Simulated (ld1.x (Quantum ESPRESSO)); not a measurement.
Configuration tests for I (Z = 53) (ultrasoft)

ld1.x (Quantum ESPRESSO) 7.5 input, shortened:

```
&input
   title='I', zed=53., rel=2, dft='PZ', iswitch=3,
   config='[Kr] 4d10 5s2 5p4.5', rel_dist='average'
 /
 &inputp
   pseudotype=3, tm=.true., lloc=-1, rcloc=1.90,
   nlcc=.true., new_core_ps=.true., rcore=0.60,
   which_augfun='PSQ', rmatch_augfun=0.85
 /
6
5S  1  0   2.00   0.00  1.75  2.05  0.0
5S  1  0   0.00  -1.15  1.75  2.05  0.0
5P  2  1   4.50   0.00  1.70  2.35  0.0
5P  2  1   0.00  -0.50  1.70  2.35  0.0
4D  3  2  10.00   0.00  0.85  1.00  0.0
4D  3  2   0.00  -2.45  0.85  1.00  0.0
 &test
   configts(1)='4d10 5s2 5p4.5'
 /
```

Open shells are filled in proportion to 2j + 1 (rel_dist='average').

Energies are relative to the spin-unpolarised reference configuration 4d10 5s2 5p4.5; without spin polarisation the order of configurations can differ from experiment.

```tsv
valence configuration	charge	ΔE all-electron (eV)	error AE − PS (meV)
4d10 5s2 5p5	0	-4.628	0.0
4d10 5s2 5p4	+1	6.704	-0.1
4d10 5s2 5p3	+2	26.799	-0.4
4d10 5s2 5p1	+4	96.291	-11
4d10 5s2 5p2	+3	56.448	-2.5
4d10 5s1 5p5	+1	17.724	-3.9
4d10 5s2 5p5.3	-0.3	-6.466	-0.1
```

Levels in the configuration 4d10 5s1 5p5:

```json
{"level": "4d j=3/2", "all-electron (eV)": "-62.165", "pseudo (eV)": "-62.191"}
{"level": "4d j=5/2", "all-electron (eV)": "-60.433", "pseudo (eV)": "-60.459"}
{"level": "5s j=1/2", "all-electron (eV)": "-27.253", "pseudo (eV)": "-27.261"}
{"level": "5p j=1/2", "all-electron (eV)": "-16.957", "pseudo (eV)": "-16.956"}
{"level": "5p j=3/2", "all-electron (eV)": "-15.742", "pseudo (eV)": "-15.743"}
```

Run time: the calculation behind this took 2.1 s of wall time on one thread (processor not recorded).
